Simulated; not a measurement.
Program: an electronic-structure code.

Input:

```yaml
crystal:
  lattice:
    - [7.67918, 0.0, 0.0]
    - [0.0, 7.67918, 0.0]
    - [0.0, 0.0, 20.79802]
  atoms:
    - { symbol: H, position: [0.409392, 0.0, 0.0480815] }
    - { symbol: H, position: [0.090608, 0.0, 0.0480815] }
    - { symbol: H, position: [0.909392, 0.0, 0.0480815] }
    - { symbol: H, position: [0.590608, 0.0, 0.0480815] }
    - { symbol: H, position: [0.409392, 0.5, 0.0480815] }
    - { symbol: H, position: [0.090608, 0.5, 0.0480815] }
    - { symbol: H, position: [0.909392, 0.5, 0.0480815] }
    - { symbol: H, position: [0.590608, 0.5, 0.0480815] }
    - { symbol: Si, position: [0.25, 0.0, 0.089696] }
    - { symbol: Si, position: [0.75, 0.0, 0.089696] }
    - { symbol: Si, position: [0.25, 0.5, 0.089696] }
    - { symbol: Si, position: [0.75, 0.5, 0.089696] }
    - { symbol: Si, position: [0.24993258, 0.24930693, 0.15333967] }
    - { symbol: Si, position: [0.74989867, 0.25056742, 0.15280836] }
    - { symbol: Si, position: [0.25000092, 0.74973062, 0.15692242] }
    - { symbol: Si, position: [0.75000441, 0.74999852, 0.15672066] }
    - { symbol: Si, position: [-0.00048529, 0.24902605, 0.21721592] }
    - { symbol: Si, position: [0.50028132, 0.2488651, 0.21715727] }
    - { symbol: Si, position: [-0.00046738, 0.74804309, 0.22411858] }
    - { symbol: Si, position: [0.50041599, 0.74811264, 0.22406513] }
    - { symbol: Si, position: [-0.00070952, 0.00537458, 0.28646026] }
    - { symbol: Si, position: [0.50073642, 0.00532656, 0.28644634] }
    - { symbol: Si, position: [-0.00231715, 0.49052697, 0.28675798] }
    - { symbol: Si, position: [0.50217503, 0.49049364, 0.28656601] }
    - { symbol: Si, position: [0.25005873, 0.10167098, 0.33581601] }
    - { symbol: Si, position: [0.74994841, 0.08978587, 0.34518156] }
    - { symbol: Si, position: [0.25009513, 0.40920062, 0.34276321] }
    - { symbol: Si, position: [0.74971515, 0.407007, 0.34487299] }
    - { symbol: F, position: [0.75052501, 0.01904519, 0.41885345] }
    - { symbol: F, position: [0.25020755, 0.48048958, 0.41633187] }
    - { symbol: F, position: [0.74947849, 0.47867015, 0.41834593] }
    - { symbol: Hf, position: [0.12496254, 0.96317842, 0.5878535] }
    - { symbol: Cl, position: [0.39820739, 0.93645053, 0.54188369] }
    - { symbol: Cl, position: [0.00571761, 1.22768448, 0.55835244] }
    - { symbol: Cl, position: [-0.05188892, 0.73876484, 0.55334625] }
    - { symbol: Cl, position: [0.15082309, 0.95235173, 0.69900051] }
magnetization:
  spin_polarized: true
basis:
  ecutwfc: 420.0
kpoints:
  mp_grid: { grid: [2, 2, 1] }
hamiltonian:
  xc: pbe
  pseudopotentials: { kind: paw, paw: { folder: soft_1 } }
scf:
  occupations: { method: gaussian, width: 0.05 }
  lower_state_search: "off"
  max_iter: 65
neb:
  images: 5
  f_tol: 0.03
  initial_path: idpp
  max_iterations: 8
  constraints: [{ sites: [0, 1, 2, 3, 4, 5, 6, 7, 8, 9, 10, 11] }]
  final_atoms:
    - { symbol: H, position: [0.40939201, 0.0, 0.0480815] }
    - { symbol: H, position: [0.09060797, 0.0, 0.0480815] }
    - { symbol: H, position: [0.90939198, 0.0, 0.0480815] }
    - { symbol: H, position: [0.59060795, 0.0, 0.0480815] }
    - { symbol: H, position: [0.40939201, 0.49999998, 0.0480815] }
    - { symbol: H, position: [0.09060797, 0.49999998, 0.0480815] }
    - { symbol: H, position: [0.90939198, 0.49999998, 0.0480815] }
    - { symbol: H, position: [0.59060795, 0.49999998, 0.0480815] }
    - { symbol: Si, position: [0.24999999, 0.0, 0.08969604] }
    - { symbol: Si, position: [0.74999997, 0.0, 0.08969604] }
    - { symbol: Si, position: [0.24999999, 0.49999998, 0.08969604] }
    - { symbol: Si, position: [0.74999997, 0.49999998, 0.08969604] }
    - { symbol: Si, position: [0.25003161, 0.24975128, 0.1527674] }
    - { symbol: Si, position: [0.75005119, 0.2501105, 0.1522867] }
    - { symbol: Si, position: [0.25006034, 0.74985654, 0.15705543] }
    - { symbol: Si, position: [0.74998364, 0.75018129, 0.15713703] }
    - { symbol: Si, position: [-0.00045101, 0.24936178, 0.21651863] }
    - { symbol: Si, position: [0.50055424, 0.24934596, 0.21648658] }
    - { symbol: Si, position: [0.00020041, 0.74925034, 0.22462102] }
    - { symbol: Si, position: [0.49985572, 0.74930766, 0.2246221] }
    - { symbol: Si, position: [0.00045323, 0.00801742, 0.28678445] }
    - { symbol: Si, position: [0.49950819, 0.0080611, 0.28674343] }
    - { symbol: Si, position: [-0.00043829, 0.49024795, 0.28676853] }
    - { symbol: Si, position: [0.50067878, 0.49025564, 0.28670117] }
    - { symbol: Si, position: [0.25000427, 0.09429883, 0.34273787] }
    - { symbol: Si, position: [0.74992481, 0.09030984, 0.34466732] }
    - { symbol: Si, position: [0.25021568, 0.40693318, 0.34411282] }
    - { symbol: Si, position: [0.75006422, 0.40715182, 0.3446983] }
    - { symbol: F, position: [0.7488401, 0.01853029, 0.41828617] }
    - { symbol: F, position: [0.25105983, 0.48019927, 0.41747742] }
    - { symbol: F, position: [0.74991039, 0.47888735, 0.41824069] }
    - { symbol: Hf, position: [0.13486202, 1.01220597, 0.59679476] }
    - { symbol: Cl, position: [-0.00025337, 1.26782088, 0.56599739] }
    - { symbol: Cl, position: [0.03952296, 0.93339434, 0.69856159] }
    - { symbol: Cl, position: [0.0686295, 0.79357523, 0.52458389] }
    - { symbol: Cl, position: [0.43350369, 1.05335213, 0.5990097] }
  order_check: false
  optimiser: bfgs
```

Run as:

```bash
$ dft run input.yaml --threads 4 --pin off --max-ram 10240MiB --backend cpu --events-out ev --progress --plain --runs-dir out
```

Q: What happens when this is run?

A: The input was rejected before any iteration.

```
Error: YAML parse error: error: line 100 column 14: unknown variant `bfgs`, expected one of quadratic_models, fire, lbfgs
   --> <input>:100:14
    |
 98 |     - { symbol: Cl, position: [0.43350369, 1.05335213, 0.5990097] }
 99 |   order_check: false
100 |   optimiser: bfgs
    |              ^ unknown variant `bfgs`, expected one of quadratic_models, fire, lbfgs
101 | checkpoint: { write: ck, compress: false, write_wavefunctions: false, write_ev…
```

Timing: the PBE path search behind this (36 atoms in its input) lasted 0.02 s of wall time on 4 threads of Arm Neoverse V2. The host was shared, so the time is rough. The program was a development build.
